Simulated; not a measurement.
Nudged elastic band run: Cl₄FH₃O₂W

The input (input.yaml):

```yaml
crystal:
  periodic: [false, false, false]
  atoms:
    - { symbol: W, position_ang: [0.181855, -0.178204, -0.416737] }
    - { symbol: F, position_ang: [-0.223877, -0.005084, 1.435504] }
    - { symbol: O, position_ang: [2.017552, -0.254622, -0.022602] }
    - { symbol: H, position_ang: [2.604169, -0.981032, 0.265262] }
    - { symbol: Cl, position_ang: [0.196849, 2.110876, -0.548429] }
    - { symbol: Cl, position_ang: [-2.113341, -0.394457, -0.746753] }
    - { symbol: Cl, position_ang: [0.245217, -2.517858, -0.114192] }
    - { symbol: Cl, position_ang: [0.52724, -0.3749, -2.692375] }
    - { symbol: O, position_ang: [-2.187354, 2.09747, 1.83388] }
    - { symbol: H, position_ang: [-2.824514, 1.533088, 1.355539] }
    - { symbol: H, position_ang: [-1.614396, 1.430124, 2.257303] }
basis:
  gaussian: { orbitals: def2-SVP }
hamiltonian:
  xc: pbe
neb:
  order_check: false
  images: 9
  f_tol: 0.05
  max_iterations: 44
  final_atoms:
    - { symbol: W, position_ang: [-0.28179326, 0.00802795, -0.67679506] }
    - { symbol: F, position_ang: [0.65293257, 0.64242387, 2.69883866] }
    - { symbol: O, position_ang: [1.18667879, 0.01658989, 0.41288094] }
    - { symbol: H, position_ang: [1.22242629, 0.24997356, 1.43429706] }
    - { symbol: Cl, position_ang: [0.04695107, 2.23653042, -1.30179242] }
    - { symbol: Cl, position_ang: [-2.51124623, 0.21308649, -1.39701967] }
    - { symbol: Cl, position_ang: [-0.70743247, -2.24936773, -0.24222649] }
    - { symbol: Cl, position_ang: [0.65059772, -0.62140859, -2.68552295] }
    - { symbol: O, position_ang: [-1.12537062, 0.56308951, 1.07416115] }
    - { symbol: H, position_ang: [-2.08946772, 0.72532046, 1.07174835] }
    - { symbol: H, position_ang: [-0.23487616, 0.68113517, 2.21783041] }
  initial_path:
    images:
      - { positions_ang: [[0.181855, -0.178204, -0.416737], [-0.223877, -0.005084, 1.435504], [2.017552, -0.254622, -0.022602], [2.604169, -0.981032, 0.265262], [0.196849, 2.110876, -0.548429], [-2.113341, -0.394457, -0.746753], [0.245217, -2.517858, -0.114192], [0.52724, -0.3749, -2.692375], [-2.187354, 2.09747, 1.83388], [-2.824514, 1.533088, 1.355539], [-1.614396, 1.430124, 2.257303]] }
      - { positions_ang: [[0.14648752, -0.14317366, -0.33153276], [-0.18707865, 0.00177887, 1.590121], [2.00296407, -0.20377275, -0.00831253], [2.53994961, -0.97522487, 0.22221317], [0.15796649, 2.16603842, -0.4439125], [-2.16756942, -0.31683554, -0.60529309], [0.19769336, -2.49284494, -0.08247062], [0.43255169, -0.30754461, -2.62989211], [-2.0713792, 1.95958726, 1.59953846], [-2.75363911, 1.46152639, 1.12271761], [-1.48854636, 1.31586644, 2.17322336]] }
      - { positions_ang: [[0.11112005, -0.10814332, -0.24632851], [-0.1502803, 0.00864175, 1.744738], [1.98837614, -0.15292351, 0.00597693], [2.47573022, -0.96941774, 0.17916433], [0.11908397, 2.22120083, -0.33939599], [-2.22179785, -0.23921408, -0.46383318], [0.15016972, -2.46783188, -0.05074923], [0.33786338, -0.24018921, -2.56740921], [-1.9554044, 1.82170452, 1.36519692], [-2.68276422, 1.38996477, 0.88989623], [-1.36269671, 1.20160888, 2.08914371]] }
      - { positions_ang: [[0.07575257, -0.07311299, -0.16112427], [-0.11348195, 0.01550462, 1.89935501], [1.97378821, -0.10207426, 0.0202664], [2.41151084, -0.96361062, 0.1361155], [0.08020146, 2.27636325, -0.23487949], [-2.27602627, -0.16159262, -0.32237327], [0.10264608, -2.44281883, -0.01902785], [0.24317507, -0.17283382, -2.50492632], [-1.8394296, 1.68382178, 1.13085538], [-2.61188934, 1.31840316, 0.65707484], [-1.23684707, 1.08735132, 2.00506407]] }
      - { positions_ang: [[0.04038509, -0.03808265, -0.07592003], [-0.0766836, 0.02236749, 2.05397201], [1.95920028, -0.05122501, 0.03455587], [2.34729145, -0.95780349, 0.09306666], [0.04131895, 2.33152567, -0.13036298], [-2.3302547, -0.08397116, -0.18091336], [0.05512243, -2.41780577, 0.01269353], [0.14848676, -0.10547843, -2.44244343], [-1.7234548, 1.54593905, 0.89651384], [-2.54101445, 1.24684154, 0.42425345], [-1.11099743, 0.97309376, 1.92098443]] }
      - { positions_ang: [[0.00501761, -0.00305231, 0.00928422], [-0.03988525, 0.02923036, 2.20858901], [1.94461235, -0.00037576, 0.04884533], [2.28307206, -0.95199636, 0.05001783], [0.00243643, 2.38668809, -0.02584648], [-2.38448312, -0.00634971, -0.03945345], [0.00759879, -2.39279271, 0.04441492], [0.05379845, -0.03812303, -2.37996053], [-1.60747999, 1.40805631, 0.6621723], [-2.47013956, 1.17527993, 0.19143207], [-0.98514778, 0.8588362, 1.83690479]] }
      - { positions_ang: [[-0.05234456, -0.00083626, -0.12793164], [0.09867831, 0.15186907, 2.30663894], [1.79302564, 0.00301737, 0.12165246], [2.07094291, -0.71160238, 0.32687367], [0.01133936, 2.35665655, -0.28103567], [-2.40983574, 0.03753753, -0.31096669], [-0.13540746, -2.36410771, -0.01291336], [0.17315831, -0.15478015, -2.44107301], [-1.51105812, 1.23906295, 0.74457007], [-2.39400519, 1.08528804, 0.36749533], [-0.83509346, 0.82329599, 1.91308991]] }
      - { positions_ang: [[-0.10970674, 0.00137979, -0.26514749], [0.23724188, 0.27450777, 2.40468887], [1.64143893, 0.0064105, 0.19445958], [1.85881376, -0.47120839, 0.60372952], [0.02024229, 2.32662502, -0.53622485], [-2.43518836, 0.08142477, -0.58247994], [-0.27841371, -2.33542272, -0.07024165], [0.29251816, -0.27143726, -2.5021855], [-1.41463624, 1.07006959, 0.82696784], [-2.31787083, 0.99529614, 0.54355858], [-0.68503913, 0.78775579, 1.98927504]] }
      - { positions_ang: [[-0.16706891, 0.00359584, -0.40236335], [0.37580544, 0.39714647, 2.5027388], [1.48985222, 0.00980363, 0.2672667], [1.6466846, -0.23081441, 0.88058537], [0.02914522, 2.29659349, -0.79141404], [-2.46054099, 0.12531201, -0.85399318], [-0.42141997, -2.30673772, -0.12756993], [0.41187802, -0.38809437, -2.56329798], [-1.31821437, 0.90107623, 0.90936561], [-2.24173646, 0.90530425, 0.71962184], [-0.53498481, 0.75221558, 2.06546016]] }
      - { positions_ang: [[-0.22443108, 0.0058119, -0.5395792], [0.51436901, 0.51978517, 2.60078873], [1.33826551, 0.01319676, 0.34007382], [1.43455545, 0.00957958, 1.15744121], [0.03804815, 2.26656195, -1.04660323], [-2.48589361, 0.16919925, -1.12550643], [-0.56442622, -2.27805273, -0.18489821], [0.53123787, -0.50475148, -2.62441046], [-1.22179249, 0.73208287, 0.99176338], [-2.16560209, 0.81531235, 0.8956851], [-0.38493048, 0.71667538, 2.14164529]] }
      - { positions_ang: [[-0.28179326, 0.00802795, -0.67679506], [0.65293257, 0.64242387, 2.69883866], [1.18667879, 0.01658989, 0.41288094], [1.22242629, 0.24997356, 1.43429706], [0.04695107, 2.23653042, -1.30179242], [-2.51124623, 0.21308649, -1.39701967], [-0.70743247, -2.24936773, -0.24222649], [0.65059772, -0.62140859, -2.68552295], [-1.12537062, 0.56308951, 1.07416115], [-2.08946772, 0.72532046, 1.07174835], [-0.23487616, 0.68113517, 2.21783041]] }
```

Launched with:

```bash
$ dft run input.yaml --threads 4 --pin off --max-ram 5120MiB --backend cpu --events-out ev --progress --plain --runs-dir out
```

Output, in part (warnings, iteration lines, the closing report on the highest movable image, with atoms numbered from 0):

```
NEB end point (image 0): max|allowed force component| = 1.672e-2 eV/Å (the criterion of neb.relax_end_points is 1.000e-2)
NEB end point (image 10): max|allowed force component| = 1.408e-2 eV/Å (the criterion of neb.relax_end_points is 1.000e-2)
NEB iter   1: max|band force component| = 4.122e1 eV/Å  barrier→ = 11.0707 eV  barrier← = 11.4762 eV  Δτ_max = 0.2000 Å  (1727 SCF iters)
NEB iter   2: max|band force component| = 1.025e1 eV/Å  barrier→ = 6.3891 eV  barrier← = 6.7946 eV  Δτ_max = 0.2000 Å  (474 SCF iters)
NEB iter   3: max|band force component| = 5.312e0 eV/Å  barrier→ = 3.8935 eV  barrier← = 4.2990 eV  Δτ_max = 0.1950 Å  (418 SCF iters)
NEB iter   4: max|band force component| = 2.332e0 eV/Å  barrier→ = 2.0609 eV  barrier← = 2.4665 eV  Δτ_max = 0.2000 Å  (370 SCF iters)
NEB iter   5: max|band force component| = 1.653e0 eV/Å  barrier→ = 1.5196 eV  barrier← = 1.9251 eV  Δτ_max = 0.1986 Å  (365 SCF iters)
NEB iter   6: max|band force component| = 9.794e-1 eV/Å  barrier→ = 1.2882 eV  barrier← = 1.6938 eV  Δτ_max = 0.1973 Å  (368 SCF iters)
NEB iter   7: max|band force component| = 1.152e0 eV/Å  barrier→ = 1.2442 eV  barrier← = 1.6497 eV  Δτ_max = 0.1012 Å  (341 SCF iters)
NEB iter   8: max|band force component| = 5.886e-1 eV/Å  barrier→ = 1.1531 eV  barrier← = 1.5586 eV  Δτ_max = 0.1012 Å  (339 SCF iters)
NEB iter   9: max|band force component| = 1.134e0 eV/Å  barrier→ = 1.0535 eV  barrier← = 1.4590 eV  Δτ_max = 0.0504 Å  (345 SCF iters)
NEB iter  10: max|band force component| = 5.654e-1 eV/Å  barrier→ = 0.9669 eV  barrier← = 1.3724 eV  Δτ_max = 0.0503 Å  (324 SCF iters)
NEB iter  11: max|band force component| = 5.201e-1 eV/Å  barrier→ = 0.9053 eV  barrier← = 1.3108 eV  Δτ_max = 0.1004 Å  (331 SCF iters)
NEB iter  12: max|band force component| = 9.326e-1 eV/Å  barrier→ = 0.8010 eV  barrier← = 1.2065 eV  Δτ_max = 0.0505 Å  (336 SCF iters)
NEB iter  13: max|band force component| = 6.614e-1 eV/Å  barrier→ = 0.7821 eV  barrier← = 1.1876 eV  Δτ_max = 0.0506 Å  (329 SCF iters)
NEB iter  14: max|band force component| = 4.285e-1 eV/Å  barrier→ = 0.7583 eV  barrier← = 1.1638 eV  CI = image 6  Δτ_max = 0.1020 Å  (330 SCF iters)
NEB iter  15: max|band force component| = 4.046e-1 eV/Å  barrier→ = 0.6927 eV  barrier← = 1.0982 eV  CI = image 6  Δτ_max = 0.1013 Å  (351 SCF iters)
NEB iter  16: max|band force component| = 3.791e-1 eV/Å  barrier→ = 0.6444 eV  barrier← = 1.0500 eV  CI = image 6  Δτ_max = 0.1018 Å  (352 SCF iters)
NEB iter  17: max|band force component| = 5.021e-1 eV/Å  barrier→ = 0.6244 eV  barrier← = 1.0299 eV  CI = image 6  Δτ_max = 0.0503 Å  (350 SCF iters)
NEB iter  18: max|band force component| = 3.687e-1 eV/Å  barrier→ = 0.6229 eV  barrier← = 1.0284 eV  CI = image 6  Δτ_max = 0.0501 Å  (317 SCF iters)
NEB iter  19: max|band force component| = 3.127e-1 eV/Å  barrier→ = 0.6318 eV  barrier← = 1.0374 eV  CI = image 6  Δτ_max = 0.0503 Å  (321 SCF iters)
NEB iter  20: max|band force component| = 2.855e-1 eV/Å  barrier→ = 0.6301 eV  barrier← = 1.0356 eV  CI = image 6  Δτ_max = 0.0502 Å  (328 SCF iters)
NEB iter  21: max|band force component| = 2.390e-1 eV/Å  barrier→ = 0.6268 eV  barrier← = 1.0323 eV  CI = image 6  Δτ_max = 0.0503 Å  (334 SCF iters)
NEB iter  22: max|band force component| = 2.581e-1 eV/Å  barrier→ = 0.6254 eV  barrier← = 1.0310 eV  CI = image 6  Δτ_max = 0.0500 Å  (329 SCF iters)
NEB iter  23: max|band force component| = 3.131e-1 eV/Å  barrier→ = 0.6250 eV  barrier← = 1.0306 eV  CI = image 6  Δτ_max = 0.0502 Å  (324 SCF iters)
NEB iter  24: max|band force component| = 3.192e-1 eV/Å  barrier→ = 0.6246 eV  barrier← = 1.0301 eV  CI = image 6  Δτ_max = 0.1001 Å  (327 SCF iters)
NEB iter  25: max|band force component| = 2.817e-1 eV/Å  barrier→ = 0.6244 eV  barrier← = 1.0299 eV  CI = image 6  Δτ_max = 0.1974 Å  (334 SCF iters)
NEB iter  26: max|band force component| = 3.050e-1 eV/Å  barrier→ = 0.6243 eV  barrier← = 1.0298 eV  CI = image 6  Δτ_max = 0.0978 Å  (346 SCF iters)
NEB iter  27: max|band force component| = 2.669e-1 eV/Å  barrier→ = 0.6243 eV  barrier← = 1.0298 eV  CI = image 6  Δτ_max = 0.1021 Å  (327 SCF iters)
NEB iter  28: max|band force component| = 2.810e-1 eV/Å  barrier→ = 0.6243 eV  barrier← = 1.0298 eV  CI = image 6  Δτ_max = 0.0508 Å  (330 SCF iters)
NEB iter  29: max|band force component| = 2.675e-1 eV/Å  barrier→ = 0.6243 eV  barrier← = 1.0298 eV  CI = image 6  Δτ_max = 0.0502 Å  (302 SCF iters)
NEB iter  30: max|band force component| = 1.524e-1 eV/Å  barrier→ = 0.6243 eV  barrier← = 1.0298 eV  CI = image 6  Δτ_max = 0.0501 Å  (289 SCF iters)
NEB iter  31: max|band force component| = 7.426e-2 eV/Å  barrier→ = 0.6243 eV  barrier← = 1.0298 eV  CI = image 6  Δτ_max = 0.1009 Å  (276 SCF iters)
NEB iter  32: max|band force component| = 1.239e-1 eV/Å  barrier→ = 0.6243 eV  barrier← = 1.0298 eV  CI = image 6  Δτ_max = 0.0505 Å  (282 SCF iters)
NEB iter  33: max|band force component| = 9.170e-2 eV/Å  barrier→ = 0.6243 eV  barrier← = 1.0298 eV  CI = image 6  Δτ_max = 0.0498 Å  (266 SCF iters)
NEB iter  34: max|band force component| = 5.800e-2 eV/Å  barrier→ = 0.6243 eV  barrier← = 1.0298 eV  CI = image 6  Δτ_max = 0.0214 Å  (265 SCF iters)
NEB iter  35: max|band force component| = 4.016e-2 eV/Å  barrier→ = 0.6243 eV  barrier← = 1.0298 eV  CI = image 6  Δτ_max = 0.0000 Å  (784 SCF iters)
Total energy: -58735.39377895 eV, -2158.4859090966 hartree
Atom 0 at    -0.211729     0.145756    -0.258177 Å, force     0.000005    -0.000165    -0.000075 eV/Å
Atom 1 at     0.471392     0.373124     1.955555 Å, force    -0.000265     0.000011     0.000016 eV/Å
Atom 2 at     1.655347    -0.247565    -0.176654 Å, force    -0.000420    -0.000006     0.000402 eV/Å
Atom 3 at     2.021585    -0.177579     0.732269 Å, force     0.000313    -0.000058    -0.000142 eV/Å
Atom 4 at     0.266200     2.417779    -0.421556 Å, force    -0.000055     0.000123    -0.000025 eV/Å
Atom 5 at    -2.377271     0.347693    -1.353135 Å, force    -0.000016     0.000041    -0.000095 eV/Å
Atom 6 at    -0.680896    -2.044633     0.403727 Å, force     0.000082     0.000072    -0.000036 eV/Å
Atom 7 at     0.280192    -0.349246    -2.470876 Å, force     0.000018     0.000012    -0.000059 eV/Å
Atom 8 at    -1.536689     0.707697     1.176136 Å, force    -0.000410    -0.000459     0.001248 eV/Å
Atom 9 at    -2.495624     0.703950     0.980893 Å, force     0.000247     0.000231    -0.000613 eV/Å
Atom 10 at    -0.583106     0.588426     2.038217 Å, force     0.000502     0.000199    -0.000621 eV/Å
Dipole moment:    -0.037761     0.080580     0.591613 e Å
```

The forces met the threshold. The profile has 2 maxima (images 4, 6) with wells between them (image 5): this band takes more than one step, which may be the mechanism or a detour left from its start path. A structure lower than the first end lies on the path between it and the top, so the climb from that side starts below the end, which may itself be a saddle point or a shallow side well. A vibrational analysis at the climbing image gives one clearly imaginary mode, 283i cm⁻¹: a first-order saddle point. The orbitals stay closed-shell, which can raise the energy where a bond breaks towards radicals; this wasn't checked here.

Final band (atoms are numbered from 1 in the order of the input):

```
image  path coordinate (Å)  energy (kcal/mol)  W1–F2 (Å)  O9–H11 (Å)  W1–O9 (Å)
    0                 0.00                0.0       1.90        0.98       3.98
    1                 1.04                0.1       1.92        0.98       3.99
    2                 2.08                0.0       1.91        0.98       4.05
    3                 3.12                2.3       1.90        0.97       3.83
    4                 4.16                5.2       1.91        0.98       2.97
    5                 5.21               -0.2       1.96        0.98       2.29
    6                 6.25               14.4       2.33        1.29       2.03
    7                 6.85               12.1       2.85        1.59       1.95
    8                 7.45                5.8       3.27        1.64       1.95
    9                 8.05               -4.2       3.48        1.58       1.98
   10                 8.66               -9.4       3.56        1.45       2.02
```

Time of the run: 17 min on 4 threads of Arm Neoverse V2, with other jobs on the host, peak memory 0.5 GiB.
